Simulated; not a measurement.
All-electron atom: Fr4+ in [Hg] 6p3.

All-electron calculation, non-relativistic Kohn-Sham, PBE, spin-unpolarised, spherical densities, point nucleus; relativity is left out, which matters for an element this heavy. Program: a radial shooting solver on a logarithmic mesh with Libxc functionals.

Energy parts (hartree):
| part | energy |
|---|---|
| total | -22476.0749 |
| kinetic | 22471.3227 |
| electron-nucleus | -53266.1991 |
| Hartree | 8715.7329 |
| exchange-correlation | -396.9314 |

Orbitals (lengths in bohr, moments of r in powers of bohr; <r^-3> diverges for s and p1/2):
| orbital | occ. | eigenvalue (hartree) | <r^4> | <1/r> | <r^2> | <r^-3> |
|---|---|---|---|---|---|---|
| 1s | 2 | -3286.814 | 4.108e-07 | 86.44 | 0.0004039 | - |
| 2s | 2 | -563.4654 | 0.00006495 | 20.44 | 0.006232 | - |
| 2p | 6 | -543.9971 | 0.00004040 | 20.49 | 0.004583 | 23610 |
| 3s | 2 | -139.4763 | 0.002132 | 8.002 | 0.03792 | - |
| 3p | 6 | -130.0826 | 0.001862 | 7.963 | 0.03471 | 5271 |
| 3d | 10 | -112.5420 | 0.001206 | 7.907 | 0.02642 | 952.2 |
| 4s | 2 | -34.36066 | 0.04342 | 3.575 | 0.1746 | - |
| 4p | 6 | -30.12761 | 0.04541 | 3.495 | 0.1766 | 1315 |
| 4d | 10 | -22.27083 | 0.04936 | 3.333 | 0.1788 | 215.3 |
| 4f | 14 | -11.49049 | 0.05817 | 3.065 | 0.1786 | 52.65 |
| 5s | 2 | -7.95120 | 0.8698 | 1.601 | 0.7856 | - |
| 5p | 6 | -6.40938 | 1.103 | 1.507 | 0.8758 | 283.2 |
| 5d | 10 | -3.78425 | 2.098 | 1.289 | 1.171 | 36.37 |
| 6s | 2 | -2.13367 | 20.87 | 0.6876 | 3.862 | - |
| 6p | 3 | -1.70723 | 32.08 | 0.6160 | 4.760 | 48.47 |

The highest occupied level is 6p at -46.456 eV. Summed over all electrons, <r^2> = 46.82 bohr^2, which gives a Langevin (diamagnetic) susceptibility term of -37.1 x 10^-6 cm^3/mol. The density falls to 0.001 e/bohr^3 at r = 3.67 bohr. Virial ratio -V/T = 2.00021. For comparison, the ionisation energy in NIST's Atomic Spectra Database is 50 eV (theoretical). In exact Kohn-Sham theory the highest level is minus the ionisation energy, but local and semilocal functionals leave it too shallow, through self-interaction and a potential that decays too fast; potentials with the right tail come closer. The electron density at the nucleus is 4.744e+05 e/bohr^3.

Beside tabulated values, note that spin-unpolarised runs miss the spin-polarisation part of the exchange energy of open shells.

Cost: the calculation behind this took 0.12 s (wall time) on one thread (processor not recorded).
